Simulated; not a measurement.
```yaml
crystal:
  periodic: [false, false, false]
  atoms:
    - {symbol: C, position_ang: [-3.150653, 0.179535, 1.117734]}
    - {symbol: C, position_ang: [-2.426550, -1.011347, 1.285376]}
    - {symbol: C, position_ang: [-1.097706, -1.113531, 0.823055]}
    - {symbol: C, position_ang: [-0.315158, -2.312813, 0.971331]}
    - {symbol: C, position_ang: [0.979903, -2.394103, 0.515369]}
    - {symbol: C, position_ang: [1.581592, -1.258833, -0.129440]}
    - {symbol: C, position_ang: [2.887568, -1.266878, -0.617358]}
    - {symbol: O, position_ang: [3.415613, -0.194686, -1.211871]}
    - {symbol: C, position_ang: [2.743041, 0.945997, -1.380214]}
    - {symbol: C, position_ang: [1.428320, 1.087342, -0.938347]}
    - {symbol: C, position_ang: [0.673437, 2.299722, -1.102426]}
    - {symbol: C, position_ang: [-0.620428, 2.365709, -0.640632]}
    - {symbol: C, position_ang: [-1.251733, 1.247165, 0.009716]}
    - {symbol: C, position_ang: [-2.577261, 1.296511, 0.489875]}
    - {symbol: C, position_ang: [-0.507109, 0.028873, 0.179822]}
    - {symbol: C, position_ang: [0.822335, -0.047002, -0.292182]}
    - {symbol: H, position_ang: [-4.185864, 0.238734, 1.485611]}
    - {symbol: H, position_ang: [-2.894567, -1.875502, 1.780528]}
    - {symbol: H, position_ang: [-0.776375, -3.179736, 1.468426]}
    - {symbol: H, position_ang: [1.563671, -3.318168, 0.636379]}
    - {symbol: H, position_ang: [3.589354, -2.111311, -0.569471]}
    - {symbol: H, position_ang: [3.339405, 1.716342, -1.888919]}
    - {symbol: H, position_ang: [1.140716, 3.163688, -1.596928]}
    - {symbol: H, position_ang: [-1.199591, 3.293405, -0.764278]}
    - {symbol: H, position_ang: [-3.161969, 2.220875, 0.368854]}
basis:
  gaussian: {orbitals: def2-TZVP}
total_charge: 1
magnetization: {spin_polarized: true, initial_magnetization: 2}
hamiltonian: {xc: pbe0, dispersion: d4}
scf: {omitted_lower_state_checks: [starts]}
output: {orbitals: {seedname: orbitals}}
```

```sh
$ dft run in.yaml --threads 4 --pin off --events-out ev --progress --plain --max-ram 6963MiB
```

Problem. Does this run fit into the memory that it is given?

Solution. No. It has 550 basis functions, and the program plans for 10 GiB where 7 GiB are given.

The PBE0-D4/def2-TZVP single point behind this (25 atoms in its input) lasted 8 s of wall time on 4 threads of Intel Xeon 6975P-C. The host was shared, so the time is rough. The program was a development build.
